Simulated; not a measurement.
Someone proposes this structure and relaxes it. C2H8F2Si2 (intended: SMILES C[Si](C)(F)[SiH2]F), all coordinates scaled by 1.20.

```xyz
14

C     -1.3549     1.7438     0.0455
Si    -0.0571     0.0574    -0.6527
C     -1.0647    -1.8941    -0.2145
F      0.2564     0.2247    -2.6446
Si     2.2907     0.1527     0.6332
F      3.4624    -1.3735     0.0075
H     -0.7533     2.9027    -0.2134
H     -2.5229     1.6973    -0.5913
H     -1.5590     1.6325     1.3563
H     -0.2910    -2.8952    -0.6281
H     -1.2687    -2.0030     1.0965
H     -2.2327    -1.9428    -0.8512
H      3.0854     1.6896     0.2878
H      2.0094     0.0079     2.3689
```
Charge 0, spin multiplicity 1.

Level of theory: PBE0/def2-TZVP, restricted as run.

After 15 energy evaluations the energy has fallen by 950.5 kJ/mol and the intended bonds are there. Against the start: Newly counted as bonds, among others: C1–H7 (1.33 → 1.09 Å), C1–H8 (1.33 → 1.09 Å), C1–H9 (1.33 → 1.09 Å), Si2–F4 (2.02 → 1.61 Å), Si2–Si5 (2.68 → 2.36 Å), C3–H10 (1.33 → 1.09 Å), C3–H11 (1.33 → 1.09 Å), C3–H12 (1.33 → 1.09 Å). The end point (C1): minimum.

Final geometry:
Bond lengths (Å): C1–Si2 1.864, C1–H7 1.092, C1–H8 1.094, C1–H9 1.093, Si2–C3 1.862, Si2–F4 1.614, Si2–Si5 2.359, C3–H10 1.092, C3–H11 1.093, C3–H12 1.094, Si5–F6 1.610, Si5–H13 1.488, Si5–H14 1.490; angles (°): Si2–C1–H7 111.5, Si2–C1–H8 110.3, Si2–C1–H9 110.9, H7–C1–H8 108.0, H7–C1–H9 108.1, H8–C1–H9 108.0, C1–Si2–C3 112.1, C1–Si2–F4 107.6, C1–Si2–Si5 110.2, C3–Si2–F4 107.7, C3–Si2–Si5 111.5, F4–Si2–Si5 107.5, Si2–C3–H10 111.1, Si2–C3–H11 110.7, Si2–C3–H12 110.5, H10–C3–H11 108.0, H10–C3–H12 108.3, H11–C3–H12 108.1, Si2–Si5–F6 110.2, Si2–Si5–H13 112.6, Si2–Si5–H14 110.9, F6–Si5–H13 107.6, F6–Si5–H14 107.2, H13–Si5–H14 108.1.

Bonds are judged by distance (1.2 times the sum of covalent radii, 1.32 for bridging hydrogen, 1.5 where pieces are held stiffly; atoms across a flat four-ring of two O, N, S or halogen bridges, and doubly bridged s-block atoms, are not joined).
